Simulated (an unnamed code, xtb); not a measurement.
System: ZnI2 (charge 0, singlet). SMILES: [I][Zn][I]

Atoms: Zn1, I2, I3. Bonds: Zn1-I2, Zn1-I3.

Optimised bond lengths (Å) and angles (degrees) at several levels: GFN1-xTB with xtb; GFN2-xTB with xtb; B3LYP-D3(BJ)/def2-TZVP with the unnamed code.

```tsv
coordinate	GFN1-xTB	GFN2-xTB	B3LYP-D3(BJ)/def2-TZVP
Zn1-I2	?	2.446	2.434
I2-Zn1-I3	?	180.0	180.0
```

Problem. Complete the blanks.

Solution. 
- Zn1-I2, GFN1-xTB: 2.461
- I2-Zn1-I3, GFN1-xTB: 180.0
